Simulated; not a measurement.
# Four-centre ligand exchange

Start structure (C$_{2}$H$_{8}$AlFS, singlet), relaxed at PBE0-D4/def2-TZVP:

Al1  (-0.294, -0.346, 0.217)
C2  (1.367, -0.599, 1.217)
C3  (-0.498, -0.823, -1.669)
F4  (-1.704, -0.343, 1.128)
H5  (-0.528, 2.407, 1.314)
S6  (-0.278, 2.231, 0.005)
H7  (2.241, -0.241, 0.664)
H8  (1.537, -1.663, 1.419)
H9  (1.355, -0.094, 2.188)
H10  (0.347, -0.480, -2.275)
H11  (-0.549, -1.911, -1.787)
H12  (-1.413, -0.417, -2.110)
H13  (-1.583, 2.280, -0.310)
(Å)

The step: C₂H₆AlF ([CH3][Al]([CH3])[F]) + H₂S → CH₄AlFS ([CH3][Al]([F])[SH]) + CH₄; bonds formed: C2–H5; dative contacts that become bonds: Al1–S6; bonds broken: Al1–C2, H5–S6. Basis: def2-TZVPP and def2-QZVPP; cores frozen in the correlated methods. Extrapolation: Hartree–Fock as exp(−7.88 √X), correlation as X^−2.97. Energies below are by CCSD(T) at an estimated basis limit (MP2 extrapolated from triple and quadruple zeta, plus CCSD(T) − MP2 in triple zeta).

Problem. What are the electronic barrier and the energy of the step, from the start structure to the end structure? (An estimate is asked for; the value comes from the calculation.)

Solution. By the calculation: Barrier 80.7 kJ/mol; step energy -82.7 kJ/mol (downhill); reverse barrier, their difference, 163.4 kJ/mol. Barrier and step energy count from the start structure, the reverse barrier from the end structure.

The saddle point: One imaginary mode of 985i cm⁻¹.
```tsv
pair	start (Å)	saddle (Å)	end (Å)
Al1–S6	2.59	2.41	2.18
C2–H5	3.55	1.58	1.09
Al1–C2	1.96	2.07	3.03
H5–S6	1.34	1.58	3.14
```

Zero-point energy (harmonic, PBE0-D4): ZPE is 239.9 kJ/mol at the start and 235.2 kJ/mol at the saddle, so the barrier goes from 80.7 to 76.0 kJ/mol.

T1 diagnostic: at most 0.011.

Exchanges of this kind with a chalcogen hydride build sulfide and selenide films.

Labels in which every atom is bracketed show which atoms are joined, not bond orders.

For scale, one of the runs: CCSD(T)/def2-TZVPP, 289 basis functions, launched by `dft run in.yaml --threads 8 --pin off --events-out ev --progress --plain --max-ram 19148MiB`. Hardware: 8 CPU threads of an Arm Neoverse V2, shared host. Wall time 2.1 min; peak host memory 8.8 GiB.
